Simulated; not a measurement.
Ar2+, 16 electrons, occupied as [Ne] 3s2 3p3.75 4p0.25 (fractional occupations, a model configuration).

All-electron calculation, scalar-relativistic Kohn-Sham, PBE, spin-polarised, spherical densities, finite nucleus; open shells are filled with parallel spins first; Fermi nuclear charge, rms radius 3.4274 fm. Program: a radial shooting solver on a logarithmic mesh with Libxc functionals.

Energy parts (eV):
| part | energy |
|---|---|
| total | -14351.611 |
| kinetic | 14428.663 |
| electron-nucleus | -33768.652 |
| Hartree | 5802.304 |
| exchange-correlation | -813.926 |

Orbitals (lengths in bohr, moments of r in powers of bohr):
orbital  occ.  eigenvalue (eV)   <1/r>
1s up       1        -3153.844   17.69
1s down     1        -3153.315   17.70
2s up       1        -329.4808   3.556
2s down     1        -329.0069   3.556
2p up       3        -262.5937   3.458
2p down     3        -261.9143   3.456
3s up       1         -53.6517   1.053
3s down     1         -50.5388   1.049
3p up       3         -38.3440  0.9396
3p down  0.75         -35.3803  0.9300
4p up    0.25         -11.1883  0.3270

The highest occupied level is 4p up at -11.188 eV. The spin density at the nucleus is -0.1950 e/bohr^3 (1s -0.4220, 2s 0.1744, 3s 0.0526). The electron density at the nucleus is 4359 e/bohr^3 (large components only).

Time and hardware: the calculation behind this took 0.13 s of wall time on one thread (processor not recorded).
